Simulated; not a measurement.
Po, 84 electrons, occupied as [Xe] 4f14 5d10 6s1 6p5 (not the ground configuration).

Calculated with a radial shooting solver on a logarithmic mesh with Libxc functionals: Dirac Kohn-Sham, PBE, spin-unpolarised, spherical densities, point nucleus; open shells fill j = l - 1/2 first.

Energy parts (hartree):
| part | energy |
|---|---|
| total | -22247.3704 |
| kinetic | 26150.3438 |
| electron-nucleus | -56513.4186 |
| Hartree | 8522.7499 |
| exchange-correlation | -407.0455 |

Orbitals (lengths in bohr, moments of r in powers of bohr; r(90%) holds 90 % of the orbital's charge):
orbital  occ.  eigenvalue (hartree)  r(90%)  small-component weight
1s1/2       2             -3421.941  0.0285                1.03e-01
2s1/2       2             -617.0440   0.102                2.40e-02
2p1/2       2             -593.0106  0.0887                2.40e-02
2p3/2       4             -502.7162   0.101                2.10e-02
3s1/2       2             -149.7675   0.248                8.09e-03
3p1/2       2             -138.9204   0.239                8.04e-03
3p3/2       4             -118.6328   0.263                7.15e-03
3d3/2       4             -100.9679   0.237                7.04e-03
3d5/2       6             -96.68548   0.243                6.80e-03
4s1/2       2             -34.86534   0.530                2.82e-03
4p1/2       2             -30.13085   0.538                2.72e-03
4p3/2       4             -25.09786   0.587                2.38e-03
4d3/2       4             -17.42572   0.607                2.17e-03
4d5/2       6             -16.48694   0.623                2.09e-03
4f5/2       6              -6.50998   0.672                1.73e-03
4f7/2       8              -6.29032   0.682                1.70e-03
5s1/2       2              -6.34410    1.15                7.90e-04
5p1/2       2              -4.67904    1.23                7.01e-04
5p3/2       4              -3.68145    1.36                5.91e-04
5d3/2       4              -1.33734    1.72                4.03e-04
5d5/2       6              -1.21026    1.78                3.79e-04
6s1/2       1              -0.64653    2.97                1.35e-04
6p1/2       2              -0.29441    3.73                8.78e-05
6p3/2       3              -0.20093    4.35                6.46e-05

The highest occupied level is 6p3/2 at -5.468 eV. The density falls to 0.001 e/bohr^3 at r = 4.77 bohr.

The run behind this took 0.24 s on one thread (processor not recorded).
